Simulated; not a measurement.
Consider the formal exchange of groups at the Si–C bond: `[SiH3]CC(Cl)Cl` + ethylmethylamine → `CCN[SiH3]` + `CCC(Cl)Cl`.

Calculated with an electronic-structure code (gas phase, PBE0-D4/def2-TZVP geometries, no zero-point term in ΔE). CBS: MP2 limit from def2 TZ/QZ plus the TZ coupled-cluster correction, frozen cores. DFT in def2-TZVPP. One conformer a species, not always the lowest.

```json
{"level": "PBE0", "ΔE (kJ/mol)": "-77.9"}
{"level": "HF/def2-TZVPP", "ΔE (kJ/mol)": "-90.2"}
{"level": "MP2/def2-TZVPP", "ΔE (kJ/mol)": "-86.3"}
{"level": "HF/CBS(def2)", "ΔE (kJ/mol)": "-90.8"}
```

**Question.** What does CCSD(T)/CBS give? (Estimate.)

**Answer.** Computed: -83.8 kJ/mol. The listed levels differ from it by 5.9, -6.4, -2.5, -7.0 kJ/mol.

Largest T1 diagnostic among the species: 0.010.

In def2-TZVPP, CCSD(T) changes the Hartree–Fock value by +7.7 kJ/mol (the triples alone add +1.5 kJ/mol) and MP2 changes it by +3.9 kJ/mol. From PBE to PBE0 (25 % exact exchange), in def2-TZVPP and without D4, ΔE moves by −4.2 kJ/mol.

CCSD(T)/CBS has its own doubt, a few kJ/mol and more with outer-core shells, so smaller differences from it don't rank the levels.

Wall times of runs on species here (11 to 13 atoms): PBE0-D4/def2-TZVPP single point (4 runs), 2.3 to 10 s each; CCSD(T)/def2-TZVPP single point (4 runs), 2 to 4.1 min each. They ran on 4 threads of AMD EPYC or Arm Neoverse V1 (where recorded). Some hosts were shared, and the program was a development build.
